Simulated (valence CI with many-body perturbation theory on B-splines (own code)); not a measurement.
**Rf73+ in brief**

Computed by relativistic CI+MBPT: three valence electrons over a frozen Dirac-Fock core [Ar] 3d10, radial functions for each j: 11 s, 11 p, 10 d, 8 f, 5 g, 2 h, with the one-electron correlation potential Σ1, the two-electron term Σ2, the three-electron term Σ3, Breit, model QED; selected CI, second order for the rest, scaled by the run's own slope (own B-spline code, finite nucleus).

The last digits are not significant, and no measured levels were compared; by estimate large intervals hold to a few tenths of a per cent, small ones and those within an open d or f shell to about a per cent.

Levels are named by their leading jj configuration (3d3/2^4 stands for four electrons in 3d with j = 3/2), which in mixed levels can hold well under half, so a name can repeat and another be missing.

Rates and lifetimes use the calculated energies. Strong lines usually hold to 10 to 20 %, long lifetimes can be off by a factor of two.

Question: What is the ground level?

Answer: (4s^2 4p1/2) J=1/2, composition 100 % 4s2 4p 2P°, g = 0.648.

Question: Among levels below 20773 × 10³ cm⁻¹, which E1 lines absorb most strongly from the ground level?

Answer: to (4s^2 4d3/2) J=3/2 at 1.376 nm, f = 1.15; to (4s 4p1/2 4p3/2) J=3/2 at 1.511 nm, f = 0.596; to (4s 4p1/2 4p3/2) J=1/2 at 1.506 nm, f = 0.519.

Question: Name the longest-lived excited levels whose lifetime is computed, and their main decay.

Answer: (4s 4p3/2 4d5/2) J=9/2 at 14444 × 10³ cm⁻¹ lives 600 ps, mostly by M1 to (4s 4p1/2 4d5/2) J=7/2; (4s^2 4p3/2) J=3/2 at 5042.7 × 10³ cm⁻¹ lives 316 ps, mostly by E1 to (4s 4p1/2^2) J=1/2.

Question: How well does LS coupling describe the low levels?

Answer: Among the lowest 20 levels the leading LS term, summed over configurations, holds 64 % on average. For single configurations the figures are 64 % in LS and 98 % in jj coupling. Terms mix most in the J = 3/2 level at 8783.7 × 10³ cm⁻¹, where the leading one holds 33 %.

Question: Where does the other parity begin?

Answer: At (4s 4p1/2^2) J=1/2, 1502.0 × 10³ cm⁻¹.

Question: What is the ionisation energy?

Answer: 6204.8 eV; NIST lists 6200 ± 90 eV (theoretical).

The run behind this took 97 s of wall time on one thread of Arm Neoverse V2. The host was shared with other jobs, which can slow a run.
